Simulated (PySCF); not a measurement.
C2H4O3S2.
Cartesian coordinates in Å at the PBE0-D3(BJ)/def2-SVP level; atoms count from 1:
```xyz
11
C2H4O3S2 angstrom
C     -1.533    0.354   -0.479
C     -0.767   -0.227    0.653
S     -1.279   -1.200    1.822
S      0.987    0.301    0.642
O      1.015    1.668    0.172
O      1.668   -0.135    1.840
O      1.524   -0.611   -0.594
H     -2.566   -0.013   -0.472
H     -1.514    1.454   -0.407
H     -1.045    0.099   -1.434
H      1.936   -1.404   -0.215
```

Level of theory: PySCF, TDDFT CAM-B3LYP/def2-SVPD, vertical, gas phase, core orbitals frozen in the response.

Kohn–Sham orbitals with the atoms that hold most of them (Löwdin shares over 4%, at most four atoms; ? is withheld):

| orbital | ε (eV) | atoms |
| --- | --- | --- |
| LUMO+2 | 1.09 | S3 40%, S4 18%, C1 9%, H8 7% |
| LUMO+1 | 0.41 | S4 26%, O7 22%, H11 15%, S3 13% |
| LUMO | ? | S3 44%, C2 37%, C1 5% |
| HOMO | -8.82 | ? |
| HOMO-1 | -10.79 | ? |
| HOMO-2 | -11.07 | O6 45%, O5 38%, S4 6%, O7 5% |
| HOMO-3 | -11.32 | O6 49%, C2 11%, O7 10%, S4 9% |

(1) Which atoms hold the HOMO-1, and with what shares?

(2) Which atoms hold the HOMO, and with what shares?

(3) What is the LUMO energy, and the HOMO–LUMO gap?

Results:

(1) S3 (bonded to C) 42%; C2 (bonded to C and 2 S) 30%; C1 (bonded to C and 3 H) 7%; O6 (bonded to S) 6%. By element: sulfur 42% or more, carbon 37%, oxygen 6% or more.

(2) S3 (bonded to C) 69%; C2 (bonded to C and 2 S) 12%; O5 (bonded to S) 6%; S4 (bonded to C and 3 O) 4%. By element: sulfur 73%, carbon 12% or more, oxygen 6% or more.

(3) ε(LUMO) = -2.30 eV; the gap is 6.52 eV (0.2397 hartree).

**Question.** The HOMO–LUMO gap is 6.52 eV. Where does the response calculation put the lowest singlet, and from which orbitals?

**Answer.** S1 is at 2.27 eV (f = 0.0000), 4.26 eV below the gap, made of HOMO→LUMO (98%). Without the coupling terms of the response equations the lowest excitation would equal the gap.

**Question.** One configuration dominates each of S1 and S6. Which, and how do the shares of the two leading atoms of either orbital change from the occupied to the empty one?

**Answer.** 
- S1 (2.27 eV, f 0.0000), HOMO→LUMO (98%): S3 69% → 44%, C2 12% → 37%; low, almost dark, from the terminal sulfur into the C=S bond, the pattern of n→π*
- S6 (6.56 eV, f 0.021), HOMO→LUMO+1 (85%): S3 69% → 13%, C2 12% → at most 14%, S4 4% → 26%, O7 at most 5% → 22%

Löwdin shares depend on the basis, the more so with diffuse functions.

The run took 39 s of wall time on an Arm Neoverse V1 with one thread, no GPU, shared host, and the process peaked at 0.89 GiB of memory.

One conformer stands for the species.
